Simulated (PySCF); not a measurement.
A PySCF script (with the pyscf-properties extension) for the NMR shieldings of `CNC[SiH2]c1ccccn1`, C7H12N2Si, on a GFN2-xTB geometry:

```python
import basis_set_exchange as bse
import numpy as np
from pyscf import gto, dft
from pyscf.prop import nmr

atoms = """
C    -3.898919    1.283299    0.224487
N    -3.036176    0.149468    0.487817
C    -1.634740    0.431220    0.224598
Si   -0.558796   -1.098059    0.570300
C     1.252659   -0.645157    0.248937
C     2.314716   -1.122320    1.011234
C     3.608865   -0.759539    0.680358
C     3.806742    0.072379   -0.410105
C     2.689271    0.499863   -1.112021
N     1.455625    0.155644   -0.795782
H    -3.821968    1.664950   -0.806044
H    -4.932553    0.998310    0.416035
H    -3.628477    2.090921    0.906181
H    -3.334009   -0.639469   -0.077621
H    -1.464840    0.789282   -0.804499
H    -1.341585    1.252437    0.885801
H    -0.925963   -2.194047   -0.340525
H    -0.710578   -1.554719    1.956045
H     2.116799   -1.769395    1.852140
H     4.448869   -1.117680    1.259460
H     4.797473    0.380837   -0.707447
H     2.787174    1.151158   -1.972257
"""
names = dict.fromkeys(["C", "N", "Si", "H"], "pcSseg-1")
basis = {el: gto.basis.parse(bse.get_basis(n, elements=[el], fmt="nwchem")) for el, n in names.items()}
mol = gto.M(atom=atoms, basis=basis, charge=0, verbose=0)
mf = dft.RKS(mol, xc="PBE0")
mf.grids.level = 2
mf.grids.alignment = dft.numint.BLKSIZE   # the property module wants whole blocks of grid points
mf.conv_tol = 1e-9
mf.kernel()

calc = nmr.RKS(mf)   # GIAO
C = mf.mo_coeff
Co = C[:, mf.mo_occ > 0]
resp = mf.gen_response(singlet=True, hermi=2)
def vind(x):   # induced exchange potential for any number of trial vectors
    d = np.einsum("pi,xij,qj->xpq", C, 2 * x.reshape(-1, C.shape[1], Co.shape[1]), Co, optimize=True)
    return np.einsum("xpq,pi,qj->xij", resp(d - d.transpose(0, 2, 1)), C, Co, optimize=True).ravel()
mo1, _ = nmr.rhf.solve_mo1(calc, with_cphf=vind)
sigma = calc.kernel(mo1)
for i, s in enumerate(sigma):   # ppm
    w = np.linalg.eigvalsh((s + s.T) / 2)
    print("%2d %-2s iso %8.1f  s11 %8.1f  s22 %8.1f  s33 %8.1f" % (i, mol.atom_pure_symbol(i), w.mean(), *w))
```

Q: What are the results?

A: 
```
 0 C  iso    142.7  s11    115.5  s22    127.8  s33    184.7
 1 N  iso    233.4  s11    195.4  s22    226.5  s33    278.2
 2 C  iso    145.9  s11    117.2  s22    130.9  s33    189.6
 3 Si iso    395.7  s11    354.9  s22    396.1  s33    436.2
 4 C  iso     17.6  s11    -84.9  s22    -17.2  s33    154.9
 5 C  iso     50.4  s11    -72.6  s22     51.4  s33    172.4
 6 C  iso     47.2  s11    -69.3  s22     28.5  s33    182.3
 7 C  iso     59.0  s11    -55.1  s22     53.4  s33    178.6
 8 C  iso     31.6  s11    -82.0  s22     29.4  s33    147.5
 9 N  iso   -111.0  s11   -447.2  s22   -193.3  s33    307.6
10 H  iso     29.1  s11     25.1  s22     27.0  s33     35.3
11 H  iso     28.7  s11     24.1  s22     26.3  s33     35.8
12 H  iso     29.3  s11     25.4  s22     27.3  s33     35.2
13 H  iso     31.9  s11     22.3  s22     33.1  s33     40.4
14 H  iso     28.5  s11     23.2  s22     27.9  s33     34.3
15 H  iso     29.3  s11     25.8  s22     29.3  s33     32.9
16 H  iso     27.0  s11     24.2  s22     25.9  s33     30.9
17 H  iso     27.0  s11     22.9  s22     26.4  s33     31.7
18 H  iso     23.9  s11     20.7  s22     21.9  s33     29.2
19 H  iso     23.9  s11     20.6  s22     24.0  s33     27.1
20 H  iso     24.4  s11     21.7  s22     23.9  s33     27.5
21 H  iso     22.7  s11     18.6  s22     22.5  s33     27.0
```

These numbers come from an equivalent density-fitted implementation of the same equations, which agrees with the script to about 0.01 ppm for H and up to a few tenths of a ppm for heavy atoms, so last digits may differ.

Q: Turn these shieldings into chemical shifts. δ = σ(ref) − σ, references computed at the same level: 13C (σ = 186.93 ppm), 29Si (σ = 349.16 ppm), 1H (σ = 31.72 ppm) against TMS; 15N (σ = 267.73 ppm) against NH3.

A: Averaging equivalent atoms: C 4: 169.3; C 8: 155.3; C 6: 139.7; C 5: 136.5; C 7: 128.0; C 0: 44.2; C 2: 41.0; N 9: 378.7; N 1: 34.4; Si 3: -46.6; H 21: 9.02; H 19: 7.83; H 18: 7.81; H 20: 7.34; H 16/17: 4.71; H 14/15: 2.80; H 10/11/12: 2.67; H 13: -0.23 ppm. Experimental scales use liquid or dissolved standards, which lie at an offset from isolated NH3 (liquid NH3: subtract about 20 ppm). Unscaled 15N shifts of sp2 nitrogen come out 20 to 40 ppm too high even then.

Size and cost of the density-fitted run: 237 basis functions, 100 s wall time on 1 thread of an Arm Neoverse N1, shared host; peak memory 1.1 GiB.
